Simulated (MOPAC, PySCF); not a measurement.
C₄H₁₀O, SMILES `CC(C)(C)O` (C–C–O–H torsion 61°), neutral singlet in the gas phase. 

Cartesian coordinates (Å):
SMILES: CC(C)(C)O
```xyz
15

C     -1.1185    -0.5844    -0.7102
C     -0.0281    -0.0656     0.2275
C      0.1867     1.4356     0.0340
C      1.2729    -0.8312     0.0237
O     -0.4028    -0.3264     1.5923
H     -0.8414    -0.4394    -1.7562
H     -1.2875    -1.6481    -0.5391
H     -2.0595    -0.0549    -0.5383
H     -0.7417     1.9846     0.2131
H      0.5148     1.6596    -0.9829
H      0.9410     1.8010     0.7316
H      1.6441    -0.6964    -0.9932
H      1.1152    -1.8958     0.1996
H      2.0317    -0.4772     0.7223
H     -1.2270     0.1386     1.7757
```
Charge 0, spin multiplicity 1.

All levels are single points at this geometry (B3LYP-D3(BJ)/def2-TZVP); Pople sets use spherical d functions. Orbital energies aren't observables, and empty levels follow the basis.

B3LYP/6-311+G** in PySCF gives gap (eV) = 7.44.

Estimate the gap (eV) from each of these levels: M06-2X/def2-TZVP in PySCF; B3LYP/3-21G in PySCF; B3LYP/6-31G* in PySCF; M06-2X/6-31G* in PySCF; SVWN5/6-31G* in PySCF; HF/3-21G in PySCF; PM3 in MOPAC; PM6 in MOPAC.


```
level                      gap (eV)
-------------------------  --------
M06-2X/def2-TZVP in PySCF     10.78
B3LYP/3-21G in PySCF           9.02
B3LYP/6-31G* in PySCF          8.88
M06-2X/6-31G* in PySCF        11.97
SVWN5/6-31G* in PySCF          6.65
HF/3-21G in PySCF             17.80
PM3 in MOPAC                  14.55
PM6 in MOPAC                  13.53
```
